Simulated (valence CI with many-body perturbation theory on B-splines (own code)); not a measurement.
# Sg XCI in brief

Level of theory: valence CI with perturbative core correlation (CI+MBPT): six valence electrons over a frozen Dirac-Fock core [Ne], a basis of 9 s, 9 p, 8 d, 6 f, 3 g, 1 h functions for each j, with the one-electron correlation potential Σ1 (screened to all orders), the two-electron term Σ2, the three-electron term Σ3, Breit, model QED; selected single and double excitations, second order for the rest, scaled by the run's own slope (own B-spline code, finite nucleus).

The last digits are not significant, and no measured levels were compared; by estimate large intervals hold to a few tenths of a per cent, small ones and those within an open d or f shell to about a per cent. Among the levels kept, up to 1500 cm⁻¹ of a level comes from second order outside the variational space, and about a tenth of that is noise between levels of different J, which matters for small intervals.

Levels are named by their leading jj configuration (3d3/2^4 stands for four electrons in 3d with j = 3/2), which in mixed levels can hold well under half, so a name can repeat and another be missing.

Rates and lifetimes use the calculated energies. Strong lines usually hold to 10 to 20 %, long lifetimes can be off by a factor of two.

What is the ground level?

(3s^2 3p1/2^2 3p3/2^2) J=2, composition 67 % 3s²3p⁴ ³P + 33 % 3s²3p⁴ ¹D, g = 1.306.

What is the ionisation energy?

14002 eV; NIST lists 14000 ± 300 eV (theoretical).

What are the static dipole polarisabilities of the lowest levels?

(3s^2 3p1/2^2 3p3/2^2) J=2 0.000494; (3s^2 3p1/2^2 3p3/2^2) J=0 0.000493 bohr³, of which the core gives 8.11e-06.

Among levels below 24042 × 10³ cm⁻¹, which E1 lines absorb most strongly from the ground level?

to (3s^2 3p1/2 3p3/2^2 3d3/2) J=2 at 0.4748 nm, f = 0.450; to (3s^2 3p1/2 3p3/2^2 3d3/2) J=3 at 0.4781 nm, f = 0.382; to (3s^2 3p1/2 3p3/2^2 3d3/2) J=1 at 0.4684 nm, f = 0.219.

Where does the other parity begin?

At (3s^2 3p1/2^2 3p3/2 3d3/2) J=2, 3041.0 × 10³ cm⁻¹.

Name the longest-lived excited levels whose lifetime is computed, and their main decay.

(3s^2 3p1/2^2 3p3/2 3d3/2) J=0 at 3166.1 × 10³ cm⁻¹ lives 162 ms, mostly by M1 to (3s^2 3p1/2^2 3p3/2 3d3/2) J=1; (3s^2 3p1/2^2 3p3/2^2) J=0 at 257.13 × 10³ cm⁻¹ lives 34.2 ms, mostly by E2 to (3s^2 3p1/2^2 3p3/2^2) J=2; (3s^2 3p1/2^2 3p3/2 3d5/2) J=4 at 6461.4 × 10³ cm⁻¹ lives 2.55 ns, mostly by M1 to (3s^2 3p1/2^2 3p3/2 3d3/2) J=3.

How well does LS coupling describe the low levels?

Among the lowest 20 levels the leading LS term, summed over configurations, holds 45 % on average. For single configurations the figures are 45 % in LS and 100 % in jj coupling. Terms mix most in the J = 2 level at 9854.2 × 10³ cm⁻¹, where the leading one holds 23 %.

The run behind this needed 7.2 min of wall time on one thread of Intel Xeon at 2.3 GHz. The host was shared with other jobs, which can slow a run.
